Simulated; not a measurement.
Reaction (formal hydrolysis of the Si–B bond): `CB(O)[SiH2]I` + H₂O → `O[SiH2]I` + `CBO`

Program: an electronic-structure code. Geometries: PBE0-D4/def2-TZVP. ΔE: electronic, gas phase. CCSD(T)/CBS is the MP2 limit (def2-TZVPP, def2-QZVPP) plus CCSD(T) − MP2 in def2-TZVPP, frozen cores. This one scheme is used for every species. DFT in def2-TZVPP. Elements past krypton have def2 core potentials. For I outer-core shells are correlated without core-valence functions, which leaves a few kJ/mol of doubt a bond. Each species was taken in one conformer, which may not be the lowest.

| level | ΔE (kJ/mol) |
| --- | --- |
| ωB97X-V | -112.6 |
| B2PLYP | -121.1 |
| PBE | -99.3 |
| CCSD/def2-TZVPP | -114.6 |

(1) What does CCSD(T)/CBS give? (An estimate is asked.)

Largest T1 diagnostic among the species: 0.012.

## Answers

(1) The calculation gave: -108.9 kJ/mol. The listed levels differ from it by -3.7, -12.2, 9.6, -5.7 kJ/mol.

From PBE to PBE0 (25 % exact exchange), in def2-TZVPP and without D4, ΔE moves by −5.3 kJ/mol. The D4 term adds +9.2 kJ/mol with B3LYP and +5.5 kJ/mol with PBE0; it sums over pairs of atoms, weighted by their polarisabilities, and B3LYP, whose exchange is more repulsive, gets the larger term. In def2-TZVPP, CCSD(T) changes the Hartree–Fock value by +29.4 kJ/mol (the triples alone add +4.1 kJ/mol) and MP2 changes it by +23.4 kJ/mol.

B3LYP here is the variant with VWN-RPA as its local correlation; programs differ in this.

CCSD(T)/CBS has its own doubt, a few kJ/mol and more with outer-core shells, so smaller differences from it don't rank the levels.

Wall-clock times of runs on species here (3 to 11 atoms): CCSD(T)/def2-QZVPP single point, 1.4 s on 2 threads; wB97X-V/def2-TZVPP single point (4 runs), 0.5 to 16 s each on 2 to 4 threads; PBE0-D4/def2-TZVP relaxation (4 runs), 0.8 s to 1.9 min each on 2 to 4 threads; CCSD(T)/def2-TZVPP single point (4 runs), 0.3 s to 2.2 min each on 2 to 4 threads. They ran on AMD EPYC or Intel Xeon Platinum 8559C (where recorded). Some hosts were shared with other jobs. The program was a development build.
